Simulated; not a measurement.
Program: an electronic-structure code.

Input file:

```yaml
crystal:
  periodic: [false, false, false]
  atoms:
    - { symbol: Al, position_ang: [0.0, 0.0, 0.0] }
    - { symbol: O, position_ang: [0.0, 0.0, 2.13] }
    - { symbol: H, position_ang: [-0.9095, -0.2814, 2.4671] }
    - { symbol: O, position_ang: [1.5415, 0.0, -0.89] }
    - { symbol: H, position_ang: [1.8414, -0.9519, -1.0449] }
    - { symbol: O, position_ang: [-1.5415, 0.0, -0.89] }
    - { symbol: H, position_ang: [-2.0512, -0.8467, -0.6815] }
    - { symbol: "N", position_ang: [0.0995, 2.1044, 0.7] }
    - { symbol: H, position_ang: [0.493, 2.3259, 1.659] }
    - { symbol: H, position_ang: [-0.2465, 2.8877, 0.0753] }
    - { symbol: H, position_ang: [0.0609, 1.2889, 1.7979] }
basis:
  gaussian: { orbitals: def2-SVP }
hamiltonian:
  xc: b3lyp
  dispersion: d4
neb:
  order_check: false
  images: 7
  f_tol: 0.05
  max_iterations: 8
  final_atoms:
    - { symbol: Al, position_ang: [0.0, 0.0, 0.0] }
    - { symbol: O, position_ang: [0.0, 0.0, 2.13] }
    - { symbol: H, position_ang: [-0.9095, -0.2814, 2.4671] }
    - { symbol: O, position_ang: [1.5415, 0.0, -0.89] }
    - { symbol: H, position_ang: [1.8414, -0.9519, -1.0449] }
    - { symbol: O, position_ang: [-1.5415, 0.0, -0.89] }
    - { symbol: H, position_ang: [-2.0512, -0.8467, -0.6815] }
    - { symbol: "N", position_ang: [0.0995, 2.1044, 0.7] }
    - { symbol: H, position_ang: [0.493, 2.3259, 1.659] }
    - { symbol: H, position_ang: [-0.2465, 2.8877, 0.0753] }
    - { symbol: H, position_ang: [0.0609, 1.2889, 1.7979] }
  initial_path:
    images:
      - { positions_ang: [[0.0, 0.0, 0.0], [0.0, 0.0, 2.13], [-0.9095, -0.2814, 2.4671], [1.5415, 0.0, -0.89], [1.8414, -0.9519, -1.0449], [-1.5415, 0.0, -0.89], [-2.0512, -0.8467, -0.6815], [0.0995, 2.1044, 0.7], [0.493, 2.3259, 1.659], [-0.2465, 2.8877, 0.0753], [0.0609, 1.2889, 1.7979]] }
      - { positions_ang: [[0.0, 0.0, 0.0], [0.0, 0.0, 2.13], [-0.9095, -0.2814, 2.4671], [1.5415, 0.0, -0.89], [1.8414, -0.9519, -1.0449], [-1.5415, 0.0, -0.89], [-2.0512, -0.8467, -0.6815], [0.0995, 2.1044, 0.7], [0.493, 2.3259, 1.659], [-0.2465, 2.8877, 0.0753], [0.0609, 1.2889, 1.7979]] }
      - { positions_ang: [[0.0, 0.0, 0.0], [0.0, 0.0, 2.13], [-0.9095, -0.2814, 2.4671], [1.5415, 0.0, -0.89], [1.8414, -0.9519, -1.0449], [-1.5415, 0.0, -0.89], [-2.0512, -0.8467, -0.6815], [0.0995, 2.1044, 0.7], [0.493, 2.3259, 1.659], [-0.2465, 2.8877, 0.0753], [0.0609, 1.2889, 1.7979]] }
      - { positions_ang: [[0.0, 0.0, 0.0], [0.0, 0.0, 2.13], [-0.9095, -0.2814, 2.4671], [1.5415, 0.0, -0.89], [1.8414, -0.9519, -1.0449], [-1.5415, 0.0, -0.89], [-2.0512, -0.8467, -0.6815], [0.0995, 2.1044, 0.7], [0.493, 2.3259, 1.659], [-0.2465, 2.8877, 0.0753], [0.0609, 1.2889, 1.7979]] }
      - { positions_ang: [[0.0, 0.0, 0.0], [0.0, 0.0, 2.13], [-0.9095, -0.2814, 2.4671], [1.5415, 0.0, -0.89], [1.8414, -0.9519, -1.0449], [-1.5415, 0.0, -0.89], [-2.0512, -0.8467, -0.6815], [0.0995, 2.1044, 0.7], [0.493, 2.3259, 1.659], [-0.2465, 2.8877, 0.0753], [0.0609, 1.2889, 1.7979]] }
      - { positions_ang: [[0.0, 0.0, 0.0], [0.0, 0.0, 2.13], [-0.9095, -0.2814, 2.4671], [1.5415, 0.0, -0.89], [1.8414, -0.9519, -1.0449], [-1.5415, 0.0, -0.89], [-2.0512, -0.8467, -0.6815], [0.0995, 2.1044, 0.7], [0.493, 2.3259, 1.659], [-0.2465, 2.8877, 0.0753], [0.0609, 1.2889, 1.7979]] }
      - { positions_ang: [[0.0, 0.0, 0.0], [0.0, 0.0, 2.13], [-0.9095, -0.2814, 2.4671], [1.5415, 0.0, -0.89], [1.8414, -0.9519, -1.0449], [-1.5415, 0.0, -0.89], [-2.0512, -0.8467, -0.6815], [0.0995, 2.1044, 0.7], [0.493, 2.3259, 1.659], [-0.2465, 2.8877, 0.0753], [0.0609, 1.2889, 1.7979]] }
      - { positions_ang: [[0.0, 0.0, 0.0], [0.0, 0.0, 2.13], [-0.9095, -0.2814, 2.4671], [1.5415, 0.0, -0.89], [1.8414, -0.9519, -1.0449], [-1.5415, 0.0, -0.89], [-2.0512, -0.8467, -0.6815], [0.0995, 2.1044, 0.7], [0.493, 2.3259, 1.659], [-0.2465, 2.8877, 0.0753], [0.0609, 1.2889, 1.7979]] }
      - { positions_ang: [[0.0, 0.0, 0.0], [0.0, 0.0, 2.13], [-0.9095, -0.2814, 2.4671], [1.5415, 0.0, -0.89], [1.8414, -0.9519, -1.0449], [-1.5415, 0.0, -0.89], [-2.0512, -0.8467, -0.6815], [0.0995, 2.1044, 0.7], [0.493, 2.3259, 1.659], [-0.2465, 2.8877, 0.0753], [0.0609, 1.2889, 1.7979]] }
  n_images: 5
```

Launched with:

```bash
$ dft run input.yaml --threads 2 --pin off --max-ram 3072MiB --backend cpu --events-out ev --progress --plain --runs-dir out
```

Task: What does the program answer?

Result: The program refused the input.

```
Error: YAML parse error: error: line 48 column 3: unknown field `n_images`, expected one of images, spring, climbing, order_check, relax_end_points, f_tol, exx_force_gate, max_iterations, max_displacement, density_extrapolation, optimiser, initial_path, freeze_fraction, magnetization_jump, magnetization_bend, levels_near_fermi, parallel_images, constraints, final_atoms
  --> <input>:48:3
   |
46 |       - { positions_ang: [[0.0, 0.0, 0.0], [0.0, 0.0, 2.13], [-0.90…
47 |       - { positions_ang: [[0.0, 0.0, 0.0], [0.0, 0.0, 2.13], [-0.90…
48 |   n_images: 5
   |   ^ unknown field `n_images`, expected one of images, spring, climbing, order_check, relax_end_points, f_tol, exx_force_gate, max_iterations, max_displacement, density_extrapolation, optimiser, initial_path, freeze_fraction, magnetization_jump, magnetization_bend, levels_near_fermi, parallel_images, constraints, final_atoms
```

Timing: the B3LYP-D4/def2-SVP path search behind this (11 atoms in its input) lasted 0.03 s of wall time on 2 threads of Arm Neoverse V1. The host was shared, so the time is rough. The program was a development build.
